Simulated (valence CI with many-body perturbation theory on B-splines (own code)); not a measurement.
# Sg³⁺: E2, M1 decay

Level of theory: valence CI with perturbative core correlation (CI+MBPT): three valence electrons over a frozen Dirac-Fock core [Rn] 5f14, a basis of 9 s, 9 p, 10 d, 8 f, 5 g, 3 h, 1 i functions for each j, with the one-electron correlation potential Σ1, the two-electron term Σ2, the three-electron term Σ3, Breit, model QED; selected CI, second order for the rest, scaled by the run's own slope (own B-spline code, finite nucleus).

No measured levels were compared; by estimate terms of the open shell hold to 2 to 4 % of their energy, and close levels can change places; different configurations can be misplaced against each other by 1,000 to 8,000 cm⁻¹. Core correlation moves these levels by up to 16000 cm⁻¹, and in measured spectra 5 to 20 % of such shifts remained as error; rates that hang on mixing are uncertain with them.

Lines 51 to 100 of 120 in falling wavelength, among levels below 100595 cm⁻¹, chosen from the decays that carry over 1 % of a level's rate. Wavelengths and rates use the calculated energies, so an error of 2000 cm⁻¹ moves a line at 7933 Å by 16 % and its rate by three times that or more. Electric multipoles are in the length gauge, E1 and E2 with the static RPA response of the core. Weak lines are less certain than strong ones. Lines between different terms over intervals too small for the method are left out, as are lines whose strength nearly cancels.

Levels are named by their leading jj configuration (3d3/2^4 stands for four electrons in 3d with j = 3/2), which in mixed levels can hold well under half, so a name can repeat and another be missing. Letters in brackets count levels of one name in rising energy.

```
λ vac (Å)                       Upper                       Lower  Type   A (s⁻¹)  Branch %
     7933   (6d3/2 6d5/2^2) J=5/2 [a]       (6d3/2^2 6d5/2) J=7/2    M1  8.37e-01       3.4
     7908          (6d3/2^2 7s) J=1/2          (6d3/2^2 7s) J=5/2    E2  7.00e-02       1.5
     7855      (6d3/2 6d5/2 7s) J=3/2       (6d3/2^2 6d5/2) J=1/2    M1  1.46e+00      10.9
     7822  (6d3/2 6d5/2 7s) J=5/2 [b]       (6d3/2^2 6d5/2) J=3/2    M1  6.49e-01       1.9
     7672      (6d5/2^2 7s) J=5/2 [a]          (6d3/2 7s^2) J=3/2    M1  4.21e+00      14.5
     7661       (6d3/2 6d5/2^2) J=1/2       (6d3/2^2 6d5/2) J=3/2    M1  3.15e+00       9.0
     7580      (6d5/2^2 7s) J=5/2 [a]  (6d3/2 6d5/2 7s) J=5/2 [a]    M1  5.55e+00      19.2
     7567       (6d3/2^2 6d5/2) J=1/2             (6d3/2^3) J=3/2    M1  4.93e+00      93.5
     7567       (6d3/2^2 6d5/2) J=1/2             (6d3/2^3) J=3/2    E2  3.33e-01       6.3
     7485      (6d3/2 6d5/2 7s) J=3/2       (6d3/2^2 6d5/2) J=3/2    M1  5.37e-01       4.0
     7442  (6d3/2 6d5/2 7s) J=7/2 [b]       (6d3/2^2 6d5/2) J=9/2    M1  1.67e+00       9.3
     7442  (6d3/2 6d5/2 7s) J=7/2 [b]       (6d3/2^2 6d5/2) J=9/2    E2  2.64e-01       1.5
     7346   (6d3/2 6d5/2^2) J=7/2 [a]       (6d3/2^2 6d5/2) J=5/2    M1  3.43e+01      78.4
     7295   (6d3/2 6d5/2^2) J=5/2 [b]   (6d3/2 6d5/2^2) J=7/2 [a]    M1  1.13e+00       2.7
     6929  (6d3/2 6d5/2 7s) J=5/2 [a]          (6d3/2^2 7s) J=3/2    M1  1.63e+01      69.0
     6853          (6d3/2 7s^2) J=3/2          (6d3/2^2 7s) J=3/2    M1  1.76e+00      21.0
     6802   (6d3/2 6d5/2^2) J=5/2 [a]       (6d3/2^2 6d5/2) J=3/2    M1  1.04e+01      42.2
     6790          (6d3/2^2 7s) J=1/2          (6d3/2^2 7s) J=3/2    E2  6.50e-01      13.7
     6790          (6d3/2^2 7s) J=1/2          (6d3/2^2 7s) J=3/2    M1  9.76e-02       2.1
     6590  (6d3/2 6d5/2 7s) J=7/2 [b]       (6d3/2^2 6d5/2) J=7/2    M1  4.80e-01       2.7
     6501      (6d5/2^2 7s) J=5/2 [a]  (6d3/2 6d5/2 7s) J=7/2 [a]    M1  1.10e+00       3.8
     6388      (6d3/2 6d5/2 7s) J=3/2       (6d3/2^2 6d5/2) J=5/2    E2  3.00e-01       2.2
     6388      (6d3/2 6d5/2 7s) J=3/2       (6d3/2^2 6d5/2) J=5/2    M1  1.60e-01       1.2
     6251   (6d3/2 6d5/2^2) J=3/2 [a]       (6d3/2^2 6d5/2) J=1/2    M1  7.23e-01       2.7
     6055   (6d3/2 6d5/2^2) J=7/2 [a]          (6d3/2^2 7s) J=5/2    M1  9.63e-01       2.2
     6015   (6d3/2 6d5/2^2) J=3/2 [a]       (6d3/2^2 6d5/2) J=3/2    M1  1.49e+01      55.1
     5884   (6d3/2 6d5/2^2) J=5/2 [a]       (6d3/2^2 6d5/2) J=5/2    M1  1.07e+00       4.3
     5821      (6d3/2 6d5/2^2) J=11/2       (6d3/2^2 6d5/2) J=9/2    M1  1.49e+01      88.7
     5646   (6d3/2 6d5/2^2) J=5/2 [b]          (6d3/2 7s^2) J=3/2    M1  1.30e+01      31.2
     5561  (6d3/2 6d5/2 7s) J=5/2 [b]          (6d3/2^2 7s) J=5/2    M1  1.74e+01      51.7
     5487          (6d5/2^2 7s) J=9/2  (6d3/2 6d5/2 7s) J=7/2 [a]    M1  1.76e+01      37.3
     5480       (6d3/2 6d5/2^2) J=1/2          (6d3/2^2 7s) J=5/2    E2  3.81e-01       1.1
     5479      (6d5/2^2 7s) J=5/2 [a]       (6d3/2^2 6d5/2) J=7/2    M1  3.53e+00      12.2
     5389      (6d3/2 6d5/2 7s) J=3/2          (6d3/2^2 7s) J=5/2    M1  1.69e+00      12.7
     5389      (6d3/2 6d5/2 7s) J=3/2          (6d3/2^2 7s) J=5/2    E2  3.45e-01       2.6
     5285   (6d3/2 6d5/2^2) J=3/2 [a]       (6d3/2^2 6d5/2) J=5/2    M1  1.31e+00       4.8
     5166          (6d5/2^2 7s) J=9/2       (6d3/2^2 6d5/2) J=9/2    M1  8.28e-01       1.8
     5111  (6d3/2 6d5/2 7s) J=7/2 [b]       (6d3/2^2 6d5/2) J=5/2    M1  1.03e+01      56.9
     5066  (6d3/2 6d5/2 7s) J=5/2 [a]             (6d3/2^3) J=3/2    M1  3.42e+00      14.5
     5026   (6d3/2 6d5/2^2) J=5/2 [a]          (6d3/2^2 7s) J=5/2    M1  4.94e-01       2.0
     5025          (6d3/2 7s^2) J=3/2             (6d3/2^3) J=3/2    M1  4.16e-01       5.0
     4991          (6d3/2^2 7s) J=1/2             (6d3/2^3) J=3/2    M1  3.01e+00      63.2
     4984  (6d3/2 6d5/2 7s) J=5/2 [b]          (6d3/2^2 7s) J=3/2    M1  1.32e+01      39.4
     4918       (6d3/2 6d5/2^2) J=1/2          (6d3/2^2 7s) J=3/2    M1  4.05e-01       1.2
     4915      (6d5/2^2 7s) J=5/2 [a]       (6d3/2^2 6d5/2) J=3/2    M1  3.38e+00      11.7
     4845      (6d3/2 6d5/2 7s) J=3/2          (6d3/2^2 7s) J=3/2    M1  2.00e+00      15.0
     4845      (6d3/2 6d5/2 7s) J=3/2          (6d3/2^2 7s) J=3/2    E2  3.91e-01       2.9
     4741          (6d5/2^2 7s) J=9/2       (6d3/2^2 6d5/2) J=7/2    M1  3.24e+00       6.9
     4582   (6d3/2 6d5/2^2) J=3/2 [a]          (6d3/2^2 7s) J=5/2    M1  3.21e+00      11.8
     4550   (6d3/2 6d5/2^2) J=5/2 [a]          (6d3/2^2 7s) J=3/2    M1  3.99e+00      16.2
```

The run behind this took 3 min on one thread of Intel Xeon at 2.3 GHz. The host was shared, so the time is rough.
